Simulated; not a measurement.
A set of 12 reactions (silylene loss), with CCSD(T)/CBS values in kJ/mol:

| reaction | ΔE |
| --- | --- |
| `C=NCO[SiH3]` → `C=NCO` + `[SiH2]` | 325.2 |
| `[F][SnH]([F])[SiH3]` → `[F][SnH2][F]` + `[SiH2]` | 271.8 |
| `[SiH3][S][GeH3]` → `[SH][GeH3]` + `[SiH2]` | 299.7 |
| `[SiH3][SiH2][GeH3]` → `[SiH3][GeH3]` + `[SiH2]` | 244.1 |
| `[AlH2][SiH2][O][AlH][SiH3]` → `[AlH2][O][SiH2][AlH2]` + `[SiH2]` | 295.9 |
| `O[SiH]([SiH3])[AlH][Cl]` → `O[SiH2][AlH][Cl]` + `[SiH2]` | 239.3 |
| `[OH][Mg][O][SiH3]` → `[OH][Mg][OH]` + `[SiH2]` | 360.0 |
| `[SiH3][SiH]1BO1` → `B1O[SiH2]1` + `[SiH2]` | 241.0 |
| `O=CSB[SiH3]` → `BSC=O` + `[SiH2]` | 218.4 |
| `O[AsH][SiH3]` → `O[AsH2]` + `[SiH2]` | 258.9 |
| `C=C(Cl)O[SiH3]` → `C=C(O)Cl` + `[SiH2]` | 323.6 |
| `C#CN[SiH3]` → `C#CN` + `[SiH2]` | 286.3 |

Program: an electronic-structure code. Geometries: PBE0-D4/def2-TZVP. ΔE: electronic, gas phase. CCSD(T)/CBS adds triple-zeta CCSD(T) − MP2 to the extrapolated MP2 energy (def2 sets, frozen cores). This one scheme is used for every species. Functionals use def2-TZVPP. B3LYP here is the variant with VWN-RPA as its local correlation; programs differ in this. def2 core potentials past Kr. For As, Ge, Mg, Sn outer-core shells are correlated without core-valence functions, which leaves a few kJ/mol of doubt a bond. Scalar relativity is left out up to krypton. One conformer a species, not always the lowest. Close contacts that the SMILES don't draw, and that count in the energies: H···Al 1.82 Å in `[AlH2][SiH2][O][AlH][SiH3]`.

Q: Give the mean, mean absolute and largest difference (level minus CCSD(T)/CBS, kJ/mol) for: PBE-D4, r2SCAN-D4, PBE0-D4, B3LYP-D4, PBE, PBE0, B3LYP, HF/def2-TZVPP, CCSD/def2-TZVPP, CCSD(T)/def2-TZVPP, HF/def2-QZVPP, MP2/def2-QZVPP, HF/CBS(def2), CCSD/CBS(def2). (An estimate is asked.)

A: the program gave:
```tsv
level	mean	mean absolute	largest
PBE-D4	7.4	12.9	36.5
r2SCAN-D4	22.7	22.7	40.8
PBE0-D4	14.3	14.3	36.6
B3LYP-D4	-4.9	4.9	-17.7
PBE	-1.1	10.6	20.5
PBE0	6.9	9.0	22.6
B3LYP	-18.5	18.5	-44.0
HF/def2-TZVPP	-25.7	25.9	-93.4
CCSD/def2-TZVPP	-13.4	13.4	-24.8
CCSD(T)/def2-TZVPP	-7.8	7.8	-12.0
HF/def2-QZVPP	-25.0	25.6	-93.8
MP2/def2-QZVPP	15.6	15.6	20.7
HF/CBS(def2)	-24.8	25.6	-93.9
CCSD/CBS(def2)	-5.6	5.6	-16.0
```

The largest T1 diagnostic in the set is 0.018, for `BSC=O` (customary mark 0.02).

CCSD(T)/CBS is a level of theory with its own doubt, and the functionals carry their triple-zeta basis error, so these figures describe this set and don't rank the functionals.

Wall-clock times of runs on species here (3 to 13 atoms): PBE-D4/def2-TZVPP single point (25 runs), 0.3 to 5.5 s each; B3LYP-D4/def2-TZVPP single point (25 runs), 0.3 to 12 s each; r2SCAN-D4/def2-TZVPP single point (25 runs), 0.55 to 11 s each; PBE0-D4/def2-TZVP relaxation (25 runs), 1.3 s to 2.9 min each; CCSD(T)/def2-TZVPP single point (25 runs), 0.35 s to 15 min each; CCSD(T)/def2-QZVPP single point (3 runs), 2.1 s to 2.9 min each. They ran on 2 to 4 threads of various AMD EPYC, Arm Neoverse and Intel Xeon processors (where recorded). Some hosts were shared, so the times are rough. The program was a development build.
